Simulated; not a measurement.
F7+, 2 electrons, occupied as [He] (the NIST ground configuration).

Method: scalar-relativistic Kohn-Sham, PBEsol, spin-polarised, spherical densities, point nucleus; computed with a radial shooting solver on a logarithmic mesh with Libxc functionals.

Energy parts (eV):
| part | energy |
|---|---|
| total | -2048.804 |
| kinetic | 2051.382 |
| electron-nucleus | -4254.264 |
| Hartree | 293.384 |
| exchange-correlation | -139.306 |

Orbitals (lengths in bohr, moments of r in powers of bohr):
orbital,occ.,eigenvalue (eV),<r^2>
1s,2,-897.9706,0.04093

The highest occupied level is 1s at -897.97 eV. Summed over all electrons, <r^2> = 0.08187 bohr^2, which gives a Langevin (diamagnetic) susceptibility term of -0.0648 x 10^-6 cm^3/mol.

Cost: the calculation behind this took 0.06 s of wall time on one thread (processor not recorded).
